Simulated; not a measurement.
Calculated with an electronic-structure code (gas phase, PBE0-D4/def2-TZVP geometries, no zero-point term in ΔE). CCSD(T)/CBS adds triple-zeta CCSD(T) − MP2 to the extrapolated MP2 energy (def2 sets, frozen cores). Functionals use def2-TZVPP. For Br outer-core shells are correlated without core-valence functions, which leaves a few kJ/mol of doubt a bond. Scalar relativity is left out up to krypton. Each species was taken in one conformer, which may not be the lowest.

`[SiH3]C[SiH2]Br` + `CO[Si](O)(O)O` → `CO[Si](O)(O)O[SiH3]` + `C[SiH2]Br`  (ligand exchange at the Si–C bond)

```csv
species,ωB97M-V energy (Eh)
`[SiH3]C[SiH2]Br`,-3195.32263
`CO[Si](O)(O)O`,-632.35440
`CO[Si](O)(O)O[SiH3]`,-923.07319
`C[SiH2]Br`,-2904.64497
```

**Question.** Work out ΔE.

**Answer.** ΔE = (-923.07319) + (-2904.64497) − (-3195.32263) − (-632.35440) = -0.04113 Eh = -108.0 kJ/mol. CCSD(T)/CBS gives -108.4 kJ/mol.

Largest T1 diagnostic among the species: 0.011.

In def2-TZVPP, CCSD(T) changes the Hartree–Fock value by +25.1 kJ/mol (the triples alone add +3.5 kJ/mol) and MP2 changes it by +25.4 kJ/mol. From PBE to PBE0 (25 % exact exchange), in def2-TZVPP and without D4, ΔE moves by −5.4 kJ/mol.

Wall-clock times of runs on species here: CCSD(T)/def2-TZVPP single point (4 runs), 11 s to 6 min each. They ran on 2 to 4 threads of various AMD EPYC and Arm Neoverse processors (where recorded), plus one NVIDIA H100 GPU for one of the runs. Some shared hosts and GPUs; development build.
